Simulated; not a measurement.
Reactions of C2H7AlSi, SMILES `C=C[SiH2][AlH2]`.

Isolated molecules relaxed with PBE0-D4/def2-TZVP; ΔE leaves out vibrations. CBS: MP2 limit from def2 TZ/QZ plus the TZ coupled-cluster correction, frozen cores. This one scheme is used for every species. Double bonds are as drawn, so ΔE can hold a change between cis and trans. DFT in def2-TZVPP. One conformer a species, not always the lowest. Close contacts that the SMILES don't draw, and that count in the energies: H···Al 2.01 Å in `[AlH2][S][AlH][SiH3]`; O···B 1.68 Å in `BCO`.

| reaction | ωB97X-V (kJ/mol) |
| --- | --- |
| `C=C[SiH2][AlH2]` + `O[SiH2]O` → `O[SiH2][O][AlH2]` + `C=C[SiH3]` | -162 |
| `C=C[SiH2][AlH2]` + `N[SiH2]S` → `N[SiH2][S][AlH2]` + `C=C[SiH3]` | -130 |
| `C=C[SiH2][AlH2]` + `[SiH3][AlH][SH]` → `[AlH2][S][AlH][SiH3]` + `C=C[SiH3]` | -127 |
| `C=C[SiH2][AlH2]` + `BCO` → `BCO[SiH2][AlH2]` + ethylene | -75 |
| `C=C[SiH2][AlH2]` + `O[SiH2]/C=C/Cl` → `C=C[SiH2][SiH2]O` + `[AlH2]/[CH]=C/Cl` | -4 |
| `C=C[SiH2][AlH2]` + CH₃NH₂ → `CN[SiH2][AlH2]` + ethylene | -34 |
| `C=C[SiH2][AlH2]` + `BN` → `BN[SiH2]C=C` + `[AlH3]` | -42 |

Task: Give the CCSD(T)/CBS values in the same order. (An estimate is asked.)

Result: the program gave: -164, -134, -132, -73, -3, -34, -43 kJ/mol.

Largest T1 diagnostic: 0.013, for `[AlH2][S][AlH][SiH3]`.

Wall times of runs on species here (4 to 13 atoms): PBE0-D4/def2-TZVPP single point (19 runs), 0.35 to 8.5 s each; PBE0-D4/def2-TZVP vibrational analysis (15 runs), 6 s to 5 min each. They ran on 2 to 4 threads of various AMD EPYC, Arm Neoverse and Intel Xeon processors (where recorded). Some hosts were shared, and the program was a development build.
